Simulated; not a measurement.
Reactions of B₂FH₅Si (`BB[SiH2]F`).

Program: an electronic-structure code. Geometries: PBE0-D4/def2-TZVP. ΔE: electronic, gas phase. CCSD(T)/CBS adds triple-zeta CCSD(T) − MP2 to the extrapolated MP2 energy (def2 sets, frozen cores). This one scheme is used for every species. DFT in def2-TZVPP. Each species was taken in one conformer, which may not be the lowest.

```csv
reaction,PBE0-D4 (eV),HF/CBS(def2) (eV),B2PLYP (eV),MP2/CBS(def2) (eV)
`BB[SiH2]F` + `C=CBC[SiH3]` → `F[SiH2]BC[SiH3]` + `BBC=C`,0.20,0.16,0.18,0.18
`BB[SiH2]F` + `C=CCN[SiH3]` → `BN([SiH3])CC=C` + `B[SiH2]F`,-1.22,-1.30,-1.32,-1.45
`BB[SiH2]F` + `C[SiH2]O` → `BO[SiH2]C` + `B[SiH2]F`,-1.16,-1.51,-1.33,-1.35
`BB[SiH2]F` + `F[SiH2]N[SiH3]` → `BN([SiH3])[SiH2]F` + `B[SiH2]F`,-0.93,-1.11,-1.04,-1.14
`BB[SiH2]F` + `N[SiH](O)F` → `O[SiH](F)N[SiH2]F` + `BB`,-0.70,-1.00,-0.83,-0.92
`BB[SiH2]F` + `NBOCN` → `BBN` + `NBOC[SiH2]F`,-1.64,-1.71,-1.76,-1.86
`BB[SiH2]F` + `N[SiH2]CO` → `BN[SiH2]CO` + `B[SiH2]F`,-1.09,-1.36,-1.24,-1.28
`BB[SiH2]F` + `[SiH3][SiH2][SiH3]` → `B[SiH2][SiH2][SiH3]` + `B[SiH2]F`,0.38,0.32,0.37,0.30
`BB[SiH2]F` + `N=C(N)S` → `N=C(S)N[SiH2]F` + `BB`,-0.63,-0.90,-0.77,-0.88
`BB[SiH2]F` + H₂ → `BB` + `F[SiH3]`,-0.14,-0.58,-0.30,-0.25
```

Task: Give the CCSD(T)/CBS values in the same order. (Estimate.)

Result: Computed: 0.18, -1.37, -1.31, -1.08, -0.84, -1.76, -1.23, 0.30, -0.79, -0.24 eV.

Largest T1 diagnostic: 0.014, for `B[SiH2][SiH2][SiH3]`.

Wall times of runs on species here: PBE0-D4/def2-TZVP vibrational analysis (18 runs), 0.15 s to 4.2 min each. They ran on 2 to 4 threads of various AMD EPYC, Arm Neoverse and Intel Xeon processors (where recorded), plus one NVIDIA H100 GPU for one of the runs. Some shared hosts and GPUs; development build.
